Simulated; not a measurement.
Ac72+, configuration [Ne] 3s2 3p5.

All-electron calculation, Dirac Kohn-Sham, BLYP, spin-unpolarised, spherical densities, finite nucleus; open shells fill j = l - 1/2 first; Fermi nuclear charge, rms radius 5.6697 fm. Program: a radial shooting solver on a logarithmic mesh with Libxc functionals.

Energy parts (eV):
| part | energy |
|---|---|
| total | -529163.11 |
| kinetic | 665522.29 |
| electron-nucleus | -1237038.64 |
| Hartree | 48475.31 |
| exchange-correlation | -6122.07 |

Orbitals (lengths in bohr, moments of r in powers of bohr; <r^-3> diverges for s and p1/2; r(90%) holds 90 % of the orbital's charge):
orbital  occ.  eigenvalue (eV)      <r>  r(90%)  <r^-3>  small-component weight
1s1/2       2        -113027.5  0.01433  0.0264       -                1.18e-01
2s1/2       2        -25753.36  0.05895  0.0929       -                2.80e-02
2p1/2       2        -25111.25  0.04789  0.0806       -                2.81e-02
2p3/2       4        -21803.74  0.05744  0.0931   32000                2.42e-02
3s1/2       2        -10190.77   0.1453   0.213       -                1.09e-02
3p1/2       2        -9948.045   0.1355   0.204       -                1.08e-02
3p3/2       3        -9067.349   0.1501   0.223    9254                9.75e-03
3d3/2       0        -8752.234   0.1278   0.196    1686                9.50e-03
3d5/2       0        -8557.134   0.1322   0.201    1324                9.24e-03
4s1/2       0        -5374.615   0.2764   0.392       -                5.48e-03

The highest occupied level is 3p3/2 at -9067.3 eV. The electron density at the nucleus is 4.829e+06 e/bohr^3. Summed over all electrons, <r^2> = 0.2005 bohr^2, which gives a Langevin (diamagnetic) susceptibility term of -0.159 x 10^-6 cm^3/mol. For comparison, the ionisation energy in NIST's Atomic Spectra Database is 9120 eV (theoretical). In exact Kohn-Sham theory the highest level is minus the ionisation energy, but local and semilocal functionals leave it too shallow, through self-interaction and a potential that decays too fast; potentials with the right tail come closer. The density falls to 0.001 e/bohr^3 at r = 0.47 bohr.

Beside tabulated values, note that spin-unpolarised runs miss the spin-polarisation part of the exchange energy of open shells.

Timing: the run behind this took 0.07 s (wall time) on one thread (processor not recorded).
